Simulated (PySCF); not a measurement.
**Substituent chemical shifts**

Parent skeleton `[SiH3:1][SH:2]`; one hydrogen on atom 1 is replaced by X. Hydrogens on one atom are averaged.

[PySCF 2.14: NMR shieldings at PBE0/pcSseg-1/GIAO; GFN2-xTB structure; in vacuum; no relativistic terms; fast rotation and ring inversion assumed for equivalent nuclei; a single conformation]

Chemical shifts δ = σref − σ; $^{29}$Si (σref 349.16) and $^{1}$H (σref 31.72) against TMS; $^{33}$S (σref 503.73) vs CS2, all at this level.

Parent (X = H): Si1 -60.2, S2 -289.7, H(Si1) 4.65, H(S2) -0.30 ppm. Effects are Δδ = δ(X) − δ(H), positive for deshielding.

(1) Give Δδ (ppm) for X = allyl, Ph, NH2, COCH3, N-pyrrolidinyl, CCl3, CF3.

(2) Which position responds most, and to which substituents?

Results:

(1) 
```csv
X,SMILES,Si1,S2,H(Si1),H(S2)
allyl,C=CC[SiH2]S,+25.9,-11.9,+0.07,+0.96
Ph,S[SiH2]c1ccccc1,+25.2,+26.9,+0.75,+0.34
NH2,N[SiH2]S,+33.5,+57.9,+0.62,+0.70
COCH3,CC(=O)[SiH2]S,+0.2,+4.8,+0.07,+0.44
N-pyrrolidinyl,S[SiH2]N1CCCC1,+30.6,+61.8,+0.59,+0.64
CCl3,S[SiH2]C(Cl)(Cl)Cl,+51.2,+16.6,+0.41,+1.16
CF3,FC(F)(F)[SiH2]S,+26.7,-12.2,+0.26,+1.16
```

(2) S2: from -12.2 ppm with CF3 to +61.8 ppm with N-pyrrolidinyl.

Cost: 8 timed runs behind this (PBE0/pcSseg-1 NMR shielding; inputs of 6 to 18 atoms) needed 3 to 64 s of wall time each (median 25 s), on one thread of Arm Neoverse N1 or Intel Xeon Platinum 8488C (where recorded). Some hosts were shared with other jobs.
